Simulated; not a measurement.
## Reading a saddle point

A first-order saddle point of ZnH$_{2}$ClF, closed shell, PBE0-D4/def2-TZVP, with one imaginary mode of 1009i cm⁻¹:

| atom | x (Å) | y (Å) | z (Å) |
| --- | --- | --- | --- |
| Zn1 | -0.1130 | -0.4542 | -0.2960 |
| F2 | 0.9751 | 0.3666 | 1.1386 |
| Cl3 | -0.4385 | -2.2408 | -1.3385 |
| H4 | 0.1445 | 1.0917 | 0.5818 |
| H5 | -0.5680 | 1.2366 | -0.0858 |

Computed with an electronic-structure code (basis: def2-TZVPP and def2-QZVPP); correlated methods freeze the cores. The 3s and 3p shells of Cu and Zn are frozen; filled d shells are correlated. Extrapolation: Hartree–Fock as exp(−7.88 √X), correlation as X^−2.97.

Which contacts change along the imaginary mode, and what lies on either side? (Judge from chemistry; the calculation decides.)

The calculation gives: The step is ZnClF + H₂ → ZnHCl ([Cl][ZnH]) + HF, with the molecules in contact on both sides. Shortening one way: Zn1–H5, F2–H4; lengthening the same way: Zn1–F2, H4–H5.
```csv
pair,one side (Å),saddle (Å),other side (Å)
Zn1–H5,2.55,1.76,1.53
F2–H4,2.67,1.24,0.92
Zn1–F2,1.75,1.98,2.49
H4–H5,0.75,0.99,2.75
```

Which side is lower, and how far does the saddle lie above each? (An estimate is asked for; the value comes from the calculation.)

The calculation gives: The side with Zn1–F2, H4–H5 short is lower by 32.7 kJ/mol; the saddle lies 104.2 kJ/mol above it and 71.5 kJ/mol above the other (CCSD(T) at an estimated basis limit (MP2 extrapolated from triple and quadruple zeta, plus CCSD(T) − MP2 in triple zeta); electronic energies).

No T1 diagnostic of these runs exceeds 0.016.

Labels in which every atom is bracketed show which atoms are joined, not bond orders.

For scale, one of the runs: CCSD(T)/def2-TZVPP, 165 basis functions, launched by `dft run in.yaml --threads 4 --pin off --events-out ev --progress --plain --max-ram 9574MiB`. The run took 22 s on 4 CPU threads of an Arm Neoverse V2 (shared host), with 1.3 GiB of host memory at its peak.
